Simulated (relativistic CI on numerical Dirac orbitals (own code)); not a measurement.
**Level scheme of Lv43+**

Computed by Dirac-Coulomb-Breit CI, KLI orbitals optimised for each configuration, model QED, unscaled Slater integrals (own radial code, finite nucleus).

Configuration list (outside the closed core [Kr] 4d10 4f14): 5s2 5p6 5d5, 5s2 5p6 5d4 5f, 5s2 5p5 5d6, 5s2 5p6 5d4 5g, 5s2 5p6 5d4 6s, 5s2 5p5 5d5 5f, 5s 5p6 5d6, 5s2 5p6 5d3 5f 6s, 5s2 5p6 5d4 6p, 5s2 5p5 5d5 5g, 5s 5p6 5d5 5f, 5s2 5p6 5d3 6s 6p, 5s2 5p6 5d4 7s, 5s2 5p6 5d3 6s2, 5s2 5p6 5d2 5f 6s2, 5s2 5p6 5d2 5g 6s2, 5s2 5p5 5d3 5f 6s2, 5p6 5d7, 5p5 5d8, 5p5 5d7 5f. Double excitations out of closed p, d and f shells are left out; levels of such configurations are missing from the list, as are those of other unlisted configurations, and high levels can miss mixing partners. These lack a partner that the ground configuration has and come out too high: 5s2 5p5 5d5 5g.

The lowest level is 5s2 5p6 5d5 2D_5/2, with 27 % of that term; Hund's rules for 5s2 5p6 5d5 give 6S with J = 5/2, of which the calculation keeps J, while another term leads.

| No. | Configuration | Term | J | E (eV) | % | Next component (%) | Lifetime (s) | jj configuration (%) |
| --- | --- | --- | --- | --- | --- | --- | --- | --- |
| 1 | 5s2 5p6 5d5 | 2D | 5/2 | 0.000 | 27 | 22 4P |  | 5d5/2 (99) |
| 2 | 5s2 5p6 5d5 | 6S | 5/2 | 43.678 | 30 | 24 4P | 7.79e-07 | 5d3/2^3 5d5/2^2 (98) |
| 3 | 5s2 5p6 5d5 | 4G | 7/2 | 47.793 | 29 | 25 2F | 1.73e-06 | 5d3/2^3 5d5/2^2 (99) |
| 4 | 5s2 5p6 5d5 | 2H | 11/2 | 48.538 | 46 | 28 4G |  | 5d3/2^3 5d5/2^2 (99) |
| 5 | 5s2 5p6 5d5 | 4D | 3/2 | 48.613 | 38 | 25 4P | 8.55e-07 | 5d3/2^3 5d5/2^2 (99) |
| 6 | 5s2 5p6 5d5 | 2G | 9/2 | 50.416 | 37 | 22 4F | 4.35e-04 | 5d3/2^3 5d5/2^2 (99) |
| 7 | 5s2 5p6 5d5 | 2D | 5/2 | 52.005 | 40 | 22 2F | 4.23e-05 | 5d3/2^3 5d5/2^2 (98) |
| 8 | 5s2 5p6 5d5 | 2F | 7/2 | 53.326 | 40 | 38 2G | 4.91e-05 | 5d3/2^3 5d5/2^2 (99) |
| 9 | 5s2 5p6 5d5 | 2S | 1/2 | 53.714 | 36 | 32 4P | 1.27e-04 | 5d3/2^3 5d5/2^2 (97) |
| 10 | 5s2 5p6 5d5 | 2D | 3/2 | 60.845 | 66 | 17 4F | 1.03e-05 | 5d3/2^3 5d5/2^2 (97) |
| 11 | 5s2 5p6 5d5 | 6S | 5/2 | 91.140 | 39 | 25 2D | 4.17e-07 | 5d3/2^2 5d5/2^3 (98) |
| 12 | 5s2 5p6 5d5 | 4D | 7/2 | 94.438 | 52 | 43 4G | 7.09e-07 | 5d3/2^2 5d5/2^3 (99) |
| 13 | 5s2 5p6 5d5 | 4G | 11/2 | 94.797 | 51 | 48 2I | 1.06e-06 | 5d3/2^2 5d5/2^3 (99) |
| 14 | 5s2 5p6 5d5 | 4G | 9/2 | 95.447 | 65 | 34 2G | 1.06e-06 | 5d3/2^2 5d5/2^3 (99) |
| 15 | 5s2 5p6 5d5 | 2I | 13/2 | 96.941 | 99 | 1 5s2 5p5 5d5 5f 2I | 5.35e-06 | 5d3/2^2 5d5/2^3 (99) |
| 16 | 5s2 5p6 5d5 | 4D | 1/2 | 97.091 | 79 | 19 2S | 5.64e-07 | 5d3/2^2 5d5/2^3 (99) |
| 17 | 5s2 5p6 5d5 | 2F | 5/2 | 98.157 | 42 | 33 4D | 7.71e-07 | 5d3/2^2 5d5/2^3 (99) |
| 18 | 5s2 5p6 5d5 | 4P | 3/2 | 98.330 | 54 | 36 4F | 4.42e-07 | 5d3/2^2 5d5/2^3 (99) |
| 19 | 5s2 5p6 5d5 | 2H | 9/2 | 100.613 | 51 | 48 4F | 6.99e-07 | 5d3/2^2 5d5/2^3 (99) |
| 20 | 5s2 5p6 5d5 | 2G | 7/2 | 101.098 | 60 | 36 2F | 2.17e-06 | 5d3/2^2 5d5/2^3 (99) |
| 21 | 5s2 5p6 5d5 | 2D | 3/2 | 101.741 | 81 | 18 4D | 1.64e-06 | 5d3/2^2 5d5/2^3 (97) |
| 22 | 5s2 5p6 5d5 | 4F | 5/2 | 102.024 | 66 | 26 2D | 6.37e-07 | 5d3/2^2 5d5/2^3 (99) |
| 23 | 5s2 5p6 5d5 | 4P | 1/2 | 104.483 | 51 | 44 2P | 9.23e-07 | 5d3/2^2 5d5/2^3 (96) |
| 24 | 5s2 5p6 5d5 | 2G | 7/2 | 104.725 | 49 | 31 2F | 1.31e-06 | 5d3/2^2 5d5/2^3 (99) |
| 25 | 5s2 5p6 5d5 | 2G | 9/2 | 107.563 | 81 | 10 2H | 2.48e-06 | 5d3/2^2 5d5/2^3 (99) |
| 26 | 5s2 5p6 5d5 | 2P | 3/2 | 112.618 | 74 | 23 2D | 2.33e-06 | 5d3/2^2 5d5/2^3 (99) |
| 27 | 5s2 5p6 5d5 | 2D | 5/2 | 114.737 | 82 | 9 2F | 1.47e-06 | 5d3/2^2 5d5/2^3 (98) |
| 28 | 5s2 5p6 5d5 | 4P | 5/2 | 143.311 | 33 | 25 2F | 2.88e-07 | 5d3/2 5d5/2^4 (98) |
| 29 | 5s2 5p6 5d5 | 2F | 7/2 | 146.834 | 28 | 26 4F | 4.14e-07 | 5d3/2 5d5/2^4 (99) |
| 30 | 5s2 5p6 5d5 | 2H | 11/2 | 147.618 | 53 | 26 2I | 5.42e-07 | 5d3/2 5d5/2^4 (99) |

Energies count from the lowest computed level; lifetimes are radiative, by E1, M1, E2, M2, E3 decay to levels of this space only; some are left blank where a channel outside the calculation adds to the decay or the decay crosses a small, uncertain gap. Filled j subshells are mostly left out of the jj labels.

The mean weight of the leading LS term, summed over parents, in these 30 levels is 53 %, and that of the leading jj configuration (from the same eigenvectors) 99 %, so jj coupling describes them better and the LS labels are nominal.

At this charge energies of transitions that change n are usually good to better than 1 %, and those within a shell (Δn = 0) to a few per cent.

LS names give the leading component of a level, which can be under half, so a name can repeat, a term be missing and a line seem to break the LS rules.

The run behind this took 13 s (wall time) on one thread of AMD EPYC 7R43 (Zen 3). The host was shared with other jobs.
